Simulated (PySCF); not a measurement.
Two species compared at the same levels of theory.

First species: fluorophosphane, FH2P.
InChI=1S/FH2P/c1-2/h2H2

Second species: 3-chloropyridine, C5H4ClN.
Atom-mapped SMILES: `[Cl:1][c:2]1[cH:3][cH:4][cH:5][n:6][cH:7]1` (hydrogens: H8 on C3; H9 on C4; H10 on C5; H11 on C7)

Cartesian coordinates in Å at the PBE0-D3(BJ)/def2-SVP level; atoms count from 1:
```
atom  x, y, z in Å
Cl1    2.8717    0.9155   -0.0900
C2     1.2573    0.3039   -0.0433
C3     0.1675    1.1701   -0.0177
C4    -1.1066    0.6118    0.0206
C5    -1.2288   -0.7774    0.0315
N6    -0.1836   -1.6002    0.0066
C7     1.0344   -1.0761   -0.0300
H8     0.3226    2.2506   -0.0277
H9    -1.9940    1.2477    0.0420
H10   -2.2190   -1.2452    0.0620
H11    1.8870   -1.7636   -0.0502
```

Levels: CAM-B3LYP/def2-SVPD for dipole moment, HOMO energy, LUMO energy, HOMO–LUMO gap, static isotropic polarisability and electronic spatial extent ⟨r²⟩ about the centre of nuclear charge; TDDFT CAM-B3LYP/def2-SVPD for lowest singlet excitation; TDA CAM-B3LYP/def2-SVPD for lowest triplet excitation (Tamm–Dancoff); ΔSCF CAM-B3LYP/def2-SVPD for vertical ionisation energy; PBE0-D3(BJ)/def2-SVP for rotational constant A and rotational constant C. Geometries: PBE0-D3(BJ)/def2-SVP. Each structure is a single optimised conformer of the isolated species, non-relativistic unless stated; the electronic structure was computed with PySCF and density fitting.

Which has the higher rotational constant A?

The first: 129.059 GHz against 5.871 GHz, a difference of 123.188 GHz.

Which of the two has the higher T1 energy, and by how much?

The first: 4.40 eV against 4.08 eV, a difference of 0.32 eV.

Which of the two has the higher vertical ionisation energy, and by how much?

The first: 10.72 eV against 9.57 eV, a difference of 1.15 eV.

Which of the two has the higher HOMO–LUMO gap, and by how much?

The first: 9.59 eV against 8.63 eV, a difference of 0.96 eV.

Which of the two has the higher ⟨r²⟩, and by how much?

The second: 867 bohr² against 115 bohr², a difference of 752 bohr².

Which has the higher dipole moment?

The second: 2.10 D against 1.56 D, a difference of 0.54 D.

Which of the two has the higher S1 energy, and by how much?

The first: 5.57 eV against 5.01 eV, a difference of 0.56 eV.

Which has the higher LUMO energy?

The first: 0.29 eV against -0.16 eV, a difference of 0.45 eV.

On the first: The ΔSCF ionisation energy exceeds −ε(HOMO) by 1.42 eV with CAM-B3LYP.

On the second: No computed singlet falls in the visible range (750 to 380 nm, 1.65 to 3.26 eV); S1 lies 1.75 eV above its blue end.

Wall time of the runs with 4 to 11 atoms in the input: PBE0-D3(BJ)/def2-SVP geometry optimisation (2 runs), 1.9 to 26 s each; TDDFT CAM-B3LYP/def2-SVPD (2 runs), 2.6 s to 2.1 min each. They ran on one thread of Arm Neoverse V2 (where recorded). Each time covers all that its run computed. Some hosts were shared with other jobs.
